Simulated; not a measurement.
Mulliken charges of CH$_{4}$FNZn (`FC[NH][ZnH]`) from ωB97M-V/def2-TZVPP (PBE0-D4/def2-TZVP geometry).

| atom | x (Å) | y (Å) | z (Å) | charge (e) |
| --- | --- | --- | --- | --- |
| F1 | -1.327 | 1.043 | 0.738 | -0.263 |
| C2 | -0.167 | 1.017 | -0.075 | 0.075 |
| N3 | 0.647 | -0.095 | 0.161 | -0.323 |
| Zn4 | 0.132 | -1.809 | -0.247 | 0.290 |
| H5 | -0.543 | 1.026 | -1.102 | 0.095 |
| H6 | 0.349 | 1.959 | 0.137 | 0.101 |
| H7 | 1.229 | 0.035 | 0.976 | 0.101 |
| H8 | -0.227 | -3.233 | -0.643 | -0.076 |

Problem. By hand: the dipole of these point charges (1 e Å = 4.8032 D).

Solution. Σ q r = (0.291, -0.147, -0.267) e Å, of length 0.421 e Å = 2.02 D.

Problem. How does the dipole of the full density compare? (Best estimate.)

Solution. Computed: (0.345, -0.120, -0.080) e Å, 1.80 D; the point charges give 1.12 times that, at 28° from its direction.

Point charges leave out the atoms' own dipoles, such as those of lone pairs, and Mulliken's split depends on the basis, so the two needn't agree.

Wall times of runs on this molecule (8 atoms): PBE0-D4/def2-TZVPP single point, 1.3 s; wB97M-V/def2-TZVPP single point, 4.2 s; PBE0-D4/def2-TZVP relaxation, 15 s. They ran on 4 threads of Intel Xeon Platinum 8581C. The hosts were shared with other jobs. The program was a development build.
